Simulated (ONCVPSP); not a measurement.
**PW91 ONCV dataset for berkelium (Bk), scalar-relativistic all-electron reference.**

```json
{
 "Element": "Bk",
 "Generator": "ONCVPSP 4.0.1",
 "Type": "optimised norm-conserving Vanderbilt (ONCV)",
 "Functional": "PW91",
 "Relativity": "scalar-relativistic",
 "Frozen core": "[Xe] 4f14 5d10",
 "Valence charge": "19",
 "Reference configuration": "5f9 6s2 6p6 (charge +2)",
 "Partial waves": "6s: rc 2.35 bohr, ncon 3, nbas 8, qcut 5.5 1/bohr, 2 projectors, debl 1.9 Ha; 6p: rc 2.50 bohr, ncon 3, nbas 6, qcut 6.3 1/bohr, 1 projector; d scattering state at 0.15 Ha: rc 2.45 bohr, ncon 5, nbas 8, qcut 3.5 1/bohr, 2 projectors, debl 2.2 Ha; 5f: rc 1.30 bohr, ncon 4, nbas 9, qcut 13.1 1/bohr, local",
 "Local potential": "the f channel",
 "Core correction": "Teter function, fcfact 3, rcfact 1.45"
}
```

In the s channel the program set the typed energies aside and used -2.525, 0.050 Ha. In the d channel the program set the typed energies aside and used 0.050, 2.250 Ha.

- Cutoffs needed: 65 Ha and 73 Ha (the cutoffs (Ha) at which the residual kinetic energy of the hardest occupied pseudo-wave falls to 1 and 0.1 mHa per electron)
- Ghost test: ghosts flagged at negative energy: s at -254.3 eV, p at -159.0 eV; GHOST(+) flagged for d at 59.0 eV; a true bound ghost makes a file unfit for plane-wave use
- Largest excitation error: +62 meV (all-electron minus pseudo) for 5f8 6s2 6p6, out of 4 test configurations
- rms error of d²Exc/dni dnj: 6.31 mHa without and 2.47 mHa with the model core

Timing: the ONCVPSP run behind this took 6.2 s of wall time on one thread (processor not recorded).
